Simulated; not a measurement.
Coulomb parameter of the 5f shell of neutral plutonium in the model configuration [Rn] 5f5 6d1 7s2, as a second difference U = [E(n + 0.25) + E(n - 0.25) - 2 E(n)] / (0.25)^2 with all orbitals relaxed. "Bare": the charge of the atom changes with n. "Screened": the 6d shell takes up the change at fixed total charge, which measures U(5f,5f) + U(6d,6d) - 2 U(5f,6d). Method: scalar-relativistic Kohn-Sham, PBE, spin-unpolarised, spherical densities, finite nucleus; Fermi nuclear charge, rms radius 5.8948 fm; computed with a radial shooting solver on a logarithmic mesh with Libxc functionals.

case,configuration,E - E(n) (eV)
start,[Rn] 5f5 6d1 7s2,0.000
bare +0.25,[Rn] 5f5.25 6d1 7s2,-1.008
bare -0.25,[Rn] 5f4.75 6d1 7s2,1.623
screened +0.25,[Rn] 5f5.25 6d0.75 7s2,-0.680
screened -0.25,[Rn] 5f4.75 6d1.25 7s2,0.835

U(bare) = 9.841 eV, U(screened by 6d) = 2.479 eV, against the Slater integral F0(5f,5f) = 18.677 eV with frozen orbitals. The step up makes a negative ion, whose loosely bound charge lowers the bare value.

Run times: 5 timed runs behind this needed 0.14 to 0.15 s of wall time each (median 0.14 s), on one thread (processor not recorded).
